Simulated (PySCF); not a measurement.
# Two-component Hartree-Fock for Db⁹⁴⁺ (dubnium, charge +94)

Start: [Ne] 3s1; 3s1/2 filled at m_j = +1/2. Calculated with PySCF 2.14 in an even-tempered Gaussian basis (17 s from 45 bohr⁻², ratio 2.4; 15 p from 59 bohr⁻², ratio 2.4; 4 d from 190 bohr⁻², ratio 2.6; 4 f from 280 bohr⁻², ratio 2.6): generalised Hartree-Fock with the X2C-1e Hamiltonian and a Gaussian nucleus; one run each with spin-orbit coupling (SO) switched off, then screened by Boettger's factors.

```json
{"spinor shell": "1s1/2", "electrons": "2", "ε, spin-free (eV)": "-172605.9", "ε, screened SO (eV)": "-172463.1", "weight of nominal j (screened SO)": "1.000", "rms radius, screened SO (bohr)": "0.0122"}
{"spinor shell": "2s1/2", "electrons": "2", "ε, spin-free (eV)": "-42214.6", "ε, screened SO (eV)": "-42177.9", "weight of nominal j (screened SO)": "1.000", "rms radius, screened SO (bohr)": "0.0493"}
{"spinor shell": "2p1/2", "electrons": "2", "ε, spin-free (eV)": "-35384.8", "ε, screened SO (eV)": "-41305.9", "weight of nominal j (screened SO)": "1.000", "rms radius, screened SO (bohr)": "0.0406"}
{"spinor shell": "2p3/2", "electrons": "4", "ε, spin-free (eV)": "-35384.8", "ε, screened SO (eV)": "-33551.5", "weight of nominal j (screened SO)": "1.000", "rms radius, screened SO (bohr)": "0.0515"}
{"spinor shell": "3s1/2", "electrons": "1", "ε, spin-free (eV)": "-17128.5", "ε, screened SO (eV)": "-17121.6", "weight of nominal j (screened SO)": "1.000", "rms radius, screened SO (bohr)": "0.120"}
```

```csv
quantity,spin-free,screened SO
E (hartree),-25429.75850,-25600.40001
M_J,1/2,1/2
⟨J²⟩,0.750,0.750
⟨L²⟩,0.000,0.191
⟨S²⟩,0.750,0.941
```

Each row is a mean over spinors that exchange with the open shell spreads, by up to 39.783 eV (1s1/2).

Breit and QED terms are absent; they matter most for the inner s and p1/2 levels.

Densities and radii are taken from the X2C orbitals without a picture-change correction, which distorts them close to the nucleus.

Without spin-orbit coupling the j labels of p, d and f shells carry no meaning; the spin-free column gives the mean over the occupied spinors of each nl shell.
